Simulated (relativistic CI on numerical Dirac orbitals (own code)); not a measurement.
**Sensitivity of the levels of Lv⁶²⁺ to α and to the nuclear radius**

Computed by Dirac-Coulomb-Breit CI, orbitals from a KLI potential per configuration, derivatives by finite differences, unscaled Slater integrals, QED left out (own radial code, finite nucleus).

CI space (outside the closed core [Ar] 3d10 4p6 4d10): 4s2.4f8, 4s.4f9, 4f10. Levels of other configurations are missing.

With x = (α/α₀)² − 1 an excitation energy changes as ω = ω₀ + qx; K = 2q/ω₀ is the relative enhancement. Terms are leading LS components, so labels can repeat. The field-shift factor is F = δν/δ⟨r²⟩ for the transition from the lowest level.

Lowest level 4s2.4f8 3H_6.

```csv
Level,ω₀ (cm⁻¹),q (cm⁻¹),K,F (GHz/fm²)
4s2.4f8 3F_4,17728,1029,0.116,1.46
4s2.4f8 3P_2,85104,13280,0.312,12.8
4s2.4f8 3P_0,188800,48680,0.516,36.8
4s2.4f8 5G_5,346926,374500,2.16,193
4s2.4f8 7F_6,347604,363200,2.09,189
4s2.4f8 5F_3,367274,376500,2.05,195
4s2.4f8 3M_10,387984,342200,1.76,188
4s2.4f8 5D_4,388960,363300,1.87,192
4s2.4f8 3I_7,400413,354200,1.77,191
4s2.4f8 5D_1,409473,387100,1.89,204
4s2.4f8 3K_8,422029,352400,1.67,194
4s2.4f8 3G_5,430733,360800,1.68,196
4s2.4f8 3L_9,431324,347700,1.61,193
4s2.4f8 3H_6,445506,355400,1.6,196
4s2.4f8 3H_5,447566,359200,1.61,197
4s2.4f8 3F_3,451095,367500,1.63,201
4s2.4f8 3I_7,462164,352800,1.53,197
4s2.4f8 3F_2,469336,369600,1.58,203
4s2.4f8 3P_2,496089,368800,1.49,205
4s2.4f8 5D_3,505679,372700,1.47,208
4s2.4f8 3H_4,506960,366500,1.45,206
4s2.4f8 3H_6,507852,362900,1.43,206
4s2.4f8 3K_8,512770,357200,1.39,205
```

At this charge energies of transitions that change n are usually good to better than 1 %, and those within a shell (Δn = 0) to a few per cent.
